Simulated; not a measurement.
Reactions of `C[O][GeH]([Cl])[SeH]`.

Program: an electronic-structure code. Geometries: PBE0-D4/def2-TZVP. ΔE: electronic, gas phase. CBS: MP2 limit from def2 TZ/QZ plus the TZ coupled-cluster correction, frozen cores. This one scheme is used for every species, atoms too. Open shells (•) are unrestricted, without spin–orbit coupling. Spin–orbit coupling would lower the free atoms: a little for C, Cl, O; clearly for Ge, Se. Bonds to Ge, Se are less sure, by a few kJ/mol each and by 10 to 20 or more in all where they break to atoms, as the def2 sets lack core-valence functions. Scalar relativity is left out up to krypton. Each species was taken in one conformer, which may not be the lowest.

Question: Order these by ΔE at CCSD(T)/CBS, lowest first. (Estimate.)
A. `C[O][GeH]([Cl])[SeH]` + `OPO` → `OP(O)[SeH]` + `C[O][GeH2][Cl]`
B. `C[O][GeH]([Cl])[SeH]` + silanol → `C[O][GeH]([Cl])[O][SiH3]` + H₂Se
C. `C[O][GeH]([Cl])[SeH]` → `[Cl][GeH2][SeH]` + `C=O`
D. `C[O][GeH]([Cl])[SeH]` + CH₄ → `C[O][GeH]([CH3])[SeH]` + HCl
E. `C[O][GeH]([Cl])[SeH]` → C• + Cl• + Ge• + 5 H• + O• + Se•
F. `C[O][GeH]([Cl])[SeH]` + H₂ → `[Cl][GeH2][SeH]` + CH₃OH
G. `C[O][GeH]([Cl])[SeH]` + HCl → `[Cl][GeH]([Cl])[SeH]` + CH₃OH

Answer: G (-6.5 kcal/mol), B (+1.0 kcal/mol), F (+7.1 kcal/mol), A (+11.5 kcal/mol), D (+21.1 kcal/mol), C (+37.0 kcal/mol), E (+784.2 kcal/mol).

Largest T1 diagnostic: 0.015, for `C=O`.

Wall-clock times of runs on species here (2 to 13 atoms): PBE0-D4/def2-TZVP relaxation (15 runs), 0.15 s to 2 min each on 2 to 4 threads, plus one NVIDIA H100 GPU for 3 of the runs; PBE0-D4/def2-TZVP vibrational analysis (12 runs), 0.15 s to 2.8 min each on 2 to 4 threads. They ran on various AMD EPYC and Intel Xeon processors (where recorded). Some hosts and some GPUs were shared with other jobs. The program was a development build.
